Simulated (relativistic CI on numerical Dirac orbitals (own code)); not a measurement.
# One change at a time: Fr XIII

Base calculation: Dirac-Coulomb-Breit CI, orbitals from a KLI potential per configuration, model QED (radiative potential, 1s self-energy scaled to tabulated hydrogen-like ionisation energies), unscaled Slater integrals.

CI space (outside the closed core [Kr] 4d10 4f14): 5s2 5p6 5d7, 5s2 5p6 5d6 5f, 5s2 5p6 5d6 6s, 5s2 5p5 5d8, 5s2 5p6 5d6 6p, 5s2 5p6 5d5 6s2, 5s2 5p4 5d9, 5s2 5p6 5d6 5g, 5s2 5p6 5d5 6s 6p, 5s 5p6 5d8, 5s2 5p6 5d6 6d, 5s2 5p6 5d5 6p2, 5s2 5p6 5d6 7s, 5s2 5p6 5d6 7p, 5s2 5p5 5d7 6s, 5p6 5d9. Levels of other configurations are missing.

Variants: (1) P86 correlation estimate; (2) QED terms removed; (3) only the first 3 configurations. Shifts of the energy above 5s2 5p6 5d7 4F_9/2, in cm⁻¹, for the lowest level and the first level of each name with at least 55 % of one term (blank where a level changes its place among those of its configuration and J or its character, or is not in the variant):

```
                 Level    Base   Δ(1)   Δ(2)   Δ(3)
    5s2 5p6 5d7 4F_9/2       0      0      0      0
    5s2 5p6 5d7 4F_7/2   39612      0   -106   -156
    5s2 5p6 5d7 4P_5/2   54532     +8   -111  +1307
    5s2 5p6 5d7 4P_1/2   58284     +9   -101  +2814
   5s2 5p6 5d7 2H_11/2   67017     +2   -103   -626
    5s2 5p6 5d7 2G_7/2   71348     +7   -112  +1253
    5s2 5p6 5d7 2F_5/2   80841    +16    -94  +3046
    5s2 5p6 5d7 2P_1/2  104266     +9   -208  +2917
    5s2 5p6 5d7 2D_3/2  104525    +18   -125  +5123
    5s2 5p6 5d7 2H_9/2  107954     +3   -210   -238
    5s2 5p6 5d7 2F_7/2  113593    +11   -197  +1934
 5s2 5p6 5d6 6s 6D_9/2  442581  +6812  -1333  -1469
 5s2 5p6 5d6 6s 6D_7/2  478067  +6813  -1415  -1266
5s2 5p6 5d6 6s 4H_13/2  500930  +6813  -1417  -1291
```

At this charge energies of transitions that change n are usually good to better than 1 %, and those within a shell (Δn = 0) to a few per cent. Terms inside the open d or f shell come out 10 to 20 % too wide with unscaled integrals. Levels and lines within the n = 5 or 6 shells can be off by up to 10 % or somewhat more, and those that change n by about 2 %, since core polarisation is missing.

Ionisation energy from the two ground configurations alone: base 245.708 eV; P86 correlation estimate 247.443 eV. The NIST ASD value (theoretical) is 245 eV.

LS names give the leading component of a level, which can be under half, so a name can repeat, a term be missing and a line seem to break the LS rules.

Cost: 4 timed runs behind this took 0.38 to 2.3 s of wall time each, on one thread (processor not recorded).
